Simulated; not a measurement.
# Reading a saddle point

A first-order saddle point of CH6BrFSi, singlet, PBE0-D4/def2-TZVP, with one imaginary mode of 324i cm⁻¹:

```xyz
10
angstrom
Si -0.6604 0.1238 -0.3422
F -0.2920 -1.7962 -0.6364
H -1.0616 1.2113 -1.2621
H -1.9574 -0.4377 0.1206
C 0.3774 0.5935 1.1165
H 0.5002 -1.5959 -1.2584
Br 1.3596 -0.1458 -2.0086
H 1.1763 1.2789 0.8367
H 0.8230 -0.2958 1.5670
H -0.2651 1.0640 1.8669
```

Computed with an electronic-structure code (basis: def2-TZVPP and def2-QZVPP); correlated methods freeze the cores. Filled d shells of the heavier atoms are correlated. The def2 sets are not built for correlating such inner shells, so the correlated values are less sure here. Extrapolation: Hartree–Fock as exp(−7.88 √X), correlation as X^−2.97.

(1) Which contacts change along the imaginary mode, and what lies on either side? (Judge from chemistry; the calculation decides.)

(2) Which side is lower, and how far does the saddle lie above each? (An estimate is asked for; the value comes from the calculation.)

T1 diagnostic: at most 0.010.

## Answers

(1) The calculation gives: The step is CH₅FSi ([CH3][SiH2][F]) + HBr → CH₅BrSi ([CH3][SiH2][Br]) + HF, with the molecules in contact on both sides. Shortening one way: Si1–Br7, F2–H6; lengthening the same way: Si1–F2, H6–Br7.
| pair | one side (Å) | saddle (Å) | other side (Å) |
| --- | --- | --- | --- |
| Si1–Br7 | 4.45 | 2.63 | 2.25 |
| F2–H6 | 2.04 | 1.03 | 0.93 |
| Si1–F2 | 1.62 | 1.98 | 3.68 |
| H6–Br7 | 1.43 | 1.85 | 2.36 |

(2) The calculation gives: The side with Si1–F2, H6–Br7 short is lower by 0.306 eV; the saddle lies 1.631 eV above it and 1.325 eV above the other (CCSD(T) at an estimated basis limit (MP2 extrapolated from triple and quadruple zeta, plus CCSD(T) − MP2 in triple zeta); electronic energies).

Labels in which every atom is bracketed show which atoms are joined, not bond orders.

For scale, one of the runs: CCSD(T)/def2-TZVPP, 236 basis functions, launched by `dft run in.yaml --threads 8 --pin off --events-out ev --progress --plain --max-ram 19148MiB`. Time: 94 s of wall clock on 8 CPU threads of an Arm Neoverse V1; the host was shared. Peak host memory: 4.5 GiB.
